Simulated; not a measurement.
Nudged elastic band run: ClH5Sn

Input file:

```yaml
crystal:
  periodic: [false, false, false]
  atoms:
    - { symbol: Sn, position_ang: [0.401759, 0.0, -0.09202] }
    - { symbol: Cl, position_ang: [0.526455, 0.0, 2.262509] }
    - { symbol: H, position_ang: [2.02377, 0.0, -0.647117] }
    - { symbol: H, position_ang: [-0.44331, 1.427881, -0.518843] }
    - { symbol: H, position_ang: [-0.44331, -1.427881, -0.518843] }
    - { symbol: H, position_ang: [-3.082123, 0.0, 1.155414] }
    - { symbol: H, position_ang: [-2.539041, 0.0, 1.676701] }
basis:
  gaussian: { orbitals: def2-TZVP }
hamiltonian:
  xc: pbe
  dispersion: d4
neb:
  order_check: false
  images: 9
  f_tol: 0.03
  max_iterations: 60
  final_atoms:
    - { symbol: Sn, position_ang: [-0.31223657, -0.00015255, -0.59826233] }
    - { symbol: Cl, position_ang: [-0.83122474, 0.00021264, 3.74928816] }
    - { symbol: H, position_ang: [1.29336289, -1.596e-05, 0.00194909] }
    - { symbol: H, position_ang: [-0.61293666, 1.40945115, -1.52542837] }
    - { symbol: H, position_ang: [-0.61294568, -1.40951487, -1.52583929] }
    - { symbol: H, position_ang: [-1.40063221, -2.95e-05, 0.74556781] }
    - { symbol: H, position_ang: [-1.07918703, 4.909e-05, 2.47052592] }
  initial_path:
    images:
      - { positions_ang: [[0.401759, 0.0, -0.09202], [0.526455, 0.0, 2.262509], [2.02377, 0.0, -0.647117], [-0.44331, 1.427881, -0.518843], [-0.44331, -1.427881, -0.518843], [-3.082123, 0.0, 1.155414], [-2.539041, 0.0, 1.676701]] }
      - { positions_ang: [[0.32236179, 0.0, -0.07258247], [0.41652958, 0.0, 2.36301244], [1.94928705, 0.0, -0.62921151], [-0.51641173, 1.4262648, -0.53157442], [-0.51641173, -1.4262648, -0.53157442], [-2.85320665, 0.0, 1.05009794], [-2.35794831, 0.0, 1.66963344]] }
      - { positions_ang: [[0.24296457, 0.0, -0.05314494], [0.30660416, 0.0, 2.46351587], [1.8748041, 0.0, -0.61130601], [-0.58951345, 1.4246486, -0.54430584], [-0.58951345, -1.4246486, -0.54430584], [-2.6242903, 0.0, 0.94478187], [-2.17685562, 0.0, 1.66256588]] }
      - { positions_ang: [[0.16356736, 0.0, -0.03370741], [0.19667874, 0.0, 2.56401931], [1.80032115, 0.0, -0.59340052], [-0.66261518, 1.4230324, -0.55703725], [-0.66261518, -1.4230324, -0.55703725], [-2.39537396, 0.0, 0.83946581], [-1.99576293, 0.0, 1.65549833]] }
      - { positions_ang: [[0.08417014, 0.0, -0.01426988], [0.08675332, 0.0, 2.66452274], [1.7258382, 0.0, -0.57549503], [-0.73571691, 1.4214162, -0.56976867], [-0.73571691, -1.4214162, -0.56976867], [-2.16645761, 0.0, 0.73414974], [-1.81467024, 0.0, 1.64843077]] }
      - { positions_ang: [[0.00477293, 0.0, 0.00516765], [-0.0231721, 0.0, 2.76502618], [1.65135525, 0.0, -0.55758953], [-0.80881864, 1.4198, -0.58250009], [-0.80881864, -1.4198, -0.58250009], [-1.93754126, 0.0, 0.62883368], [-1.63357755, 0.0, 1.64136321]] }
      - { positions_ang: [[-0.05862897, -3.051e-05, -0.11551834], [-0.18478262, 4.253e-05, 2.96187857], [1.57975678, -3.19e-06, -0.44568181], [-0.76964224, 1.41773023, -0.77108575], [-0.76964405, -1.41774297, -0.77116793], [-1.83015945, -5.9e-06, 0.6521805], [-1.52269944, 9.82e-06, 1.80719575]] }
      - { positions_ang: [[-0.12203087, -6.102e-05, -0.23620434], [-0.34639315, 8.506e-05, 3.15873097], [1.50815831, -6.38e-06, -0.33377408], [-0.73046585, 1.41566046, -0.9596714], [-0.73046945, -1.41568595, -0.95983577], [-1.72277764, -1.18e-05, 0.67552733], [-1.41182134, 1.964e-05, 1.9730283]] }
      - { positions_ang: [[-0.18543277, -9.153e-05, -0.35689034], [-0.50800368, 0.00012758, 3.35558337], [1.43655984, -9.58e-06, -0.22186636], [-0.69128945, 1.41359069, -1.14825706], [-0.69129486, -1.41362892, -1.14850361], [-1.61539583, -1.77e-05, 0.69887416], [-1.30094324, 2.945e-05, 2.13886084]] }
      - { positions_ang: [[-0.24883467, -0.00012204, -0.47757633], [-0.66961421, 0.00017011, 3.55243577], [1.36496136, -1.277e-05, -0.10995863], [-0.65211306, 1.41152092, -1.33684271], [-0.65212027, -1.4115719, -1.33717145], [-1.50801402, -2.36e-05, 0.72222099], [-1.19006513, 3.927e-05, 2.30469338]] }
      - { positions_ang: [[-0.31223657, -0.00015255, -0.59826233], [-0.83122474, 0.00021264, 3.74928816], [1.29336289, -1.596e-05, 0.00194909], [-0.61293666, 1.40945115, -1.52542837], [-0.61294568, -1.40951487, -1.52583929], [-1.40063221, -2.95e-05, 0.74556781], [-1.07918703, 4.909e-05, 2.47052592]] }
```

Run as:

```bash
$ dft run input.yaml --threads 4 --pin off --max-ram 5120MiB --backend cpu --events-out ev --progress --plain --runs-dir out
```

Output, in part (warnings, iteration lines, the closing report on the highest movable image, with atoms numbered from 0):

```
NEB end point (image 0): max|allowed force component| = 7.851e-3 eV/Å (the criterion of neb.relax_end_points is 1.000e-2)
NEB end point (image 10): max|allowed force component| = 2.273e-2 eV/Å (the criterion of neb.relax_end_points is 1.000e-2)
NEB iter   1: max|band force component| = 3.795e0 eV/Å  barrier→ = 2.6532 eV  barrier← = 1.9591 eV  Δτ_max = 0.2000 Å  (280 SCF iters)
NEB iter   2: max|band force component| = 3.113e0 eV/Å  barrier→ = 2.0798 eV  barrier← = 1.3857 eV  Δτ_max = 0.1992 Å  (263 SCF iters)
NEB iter   3: max|band force component| = 1.496e0 eV/Å  barrier→ = 1.8681 eV  barrier← = 1.1739 eV  Δτ_max = 0.2000 Å  (241 SCF iters)
NEB iter   4: max|band force component| = 4.869e-1 eV/Å  barrier→ = 1.7709 eV  barrier← = 1.0767 eV  CI = image 6  Δτ_max = 0.0976 Å  (241 SCF iters)
NEB iter   5: max|band force component| = 3.261e-1 eV/Å  barrier→ = 1.7681 eV  barrier← = 1.0739 eV  CI = image 6  Δτ_max = 0.1481 Å  (235 SCF iters)
NEB iter   6: max|band force component| = 8.648e-2 eV/Å  barrier→ = 1.7669 eV  barrier← = 1.0727 eV  CI = image 6  Δτ_max = 0.2000 Å  (236 SCF iters)
NEB iter   7: max|band force component| = 1.209e0 eV/Å  barrier→ = 1.7666 eV  barrier← = 1.0725 eV  CI = image 6  Δτ_max = 0.0935 Å  (221 SCF iters)
NEB iter   8: max|band force component| = 1.646e-1 eV/Å  barrier→ = 1.7666 eV  barrier← = 1.0725 eV  CI = image 6  Δτ_max = 0.0838 Å  (204 SCF iters)
NEB iter   9: max|band force component| = 1.202e-1 eV/Å  barrier→ = 1.7666 eV  barrier← = 1.0725 eV  CI = image 6  Δτ_max = 0.0492 Å  (183 SCF iters)
NEB iter  10: max|band force component| = 8.957e-2 eV/Å  barrier→ = 1.7666 eV  barrier← = 1.0725 eV  CI = image 6  Δτ_max = 0.0287 Å  (181 SCF iters)
NEB iter  11: max|band force component| = 6.577e-2 eV/Å  barrier→ = 1.7666 eV  barrier← = 1.0725 eV  CI = image 6  Δτ_max = 0.0103 Å  (176 SCF iters)
NEB iter  12: max|band force component| = 1.538e-2 eV/Å  barrier→ = 1.7666 eV  barrier← = 1.0725 eV  CI = image 6  Δτ_max = 0.0000 Å  (381 SCF iters)
Total energy: -18428.65445736 eV, -677.2405599172 hartree
Atom 0 at    -0.237945    -0.000004    -0.178648 Å, force     0.000105     0.000003     0.000050 eV/Å
Atom 1 at    -0.044729     0.000061     2.689612 Å, force     0.000007     0.000009     0.000049 eV/Å
Atom 2 at     1.459245    -0.000032     0.052267 Å, force    -0.000096    -0.000004     0.000018 eV/Å
Atom 3 at    -0.756065     1.452114    -0.936685 Å, force    -0.000032     0.000054    -0.000030 eV/Å
Atom 4 at    -0.756077    -1.452086    -0.936751 Å, force    -0.000036    -0.000054    -0.000037 eV/Å
Atom 5 at    -1.879306    -0.000046     0.907507 Å, force     0.000049    -0.000003     0.000042 eV/Å
Atom 6 at    -1.340923    -0.000006     1.720499 Å, force     0.000002    -0.000006    -0.000092 eV/Å
Dipole moment:    -0.088861    -0.000015    -0.687433 e Å
```

The forces met the threshold. A vibrational analysis at the climbing image gives 2 clearly imaginary modes (938i, 129i cm⁻¹): a point of higher order, so a lower path passes nearby. The orbitals stay closed-shell, which can raise the energy where a bond breaks towards radicals; this wasn't checked here.

Final band (atoms are numbered from 1 in the order of the input):

| image | path coordinate (Å) | energy (kJ/mol) | Sn1–Cl2 (Å) | H6–H7 (Å) | Sn1–H6 (Å) |
| --- | --- | --- | --- | --- | --- |
| 0 | 0.00 | 0.0 | 2.36 | 0.75 | 3.70 |
| 1 | 0.40 | 1.3 | 2.36 | 0.75 | 3.33 |
| 2 | 0.81 | 7.7 | 2.37 | 0.75 | 3.00 |
| 3 | 1.21 | 25.9 | 2.39 | 0.76 | 2.70 |
| 4 | 1.61 | 64.0 | 2.46 | 0.77 | 2.41 |
| 5 | 2.02 | 126.9 | 2.64 | 0.81 | 2.16 |
| 6 | 2.42 | 170.5 | 2.87 | 0.98 | 1.97 |
| 7 | 2.95 | 119.0 | 3.22 | 1.31 | 1.79 |
| 8 | 3.48 | 79.0 | 3.63 | 1.53 | 1.74 |
| 9 | 4.01 | 67.8 | 4.08 | 1.76 | 1.73 |
| 10 | 4.54 | 67.0 | 4.38 | 1.75 | 1.73 |

Time of the run: 87 s on 4 threads of Arm Neoverse V1, with other jobs on the host, peak memory 0.2 GiB.
